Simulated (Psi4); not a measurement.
CdCl2, triplet, geometry from GFN2-xTB (such geometries of metal compounds can be far from the true shape) (a higher spin typed on purpose: for a closed-shell molecule this is an excited state) (core potentials on Cd), with bond 2-1 at 1.6 times its length.

Input for Psi4:
```
memory 2 GB

molecule mol {
0 3
  Cd   -0.747333    0.298517   -0.472689
  Cl    3.384035   -0.369259   -0.315303
  Cl    0.275346   -0.724029    1.708975
}

set basis def2-svp
set reference uhf

energy('scf')
print_variables()
```

Task: What does this run give for the total energy, number of basis functions, <S^2>, nuclear repulsion energy, dipole moment?

Result: 
```
Property                           Value
-------------------------  -------------
total energy               -1085.5384 Eh
number of basis functions             67
<S^2>                              2.015
nuclear repulsion energy     152.7378 Eh
dipole moment                     5.20 D
```

These values belong to the state on which the SCF converged, which isn't shown to be the lowest.
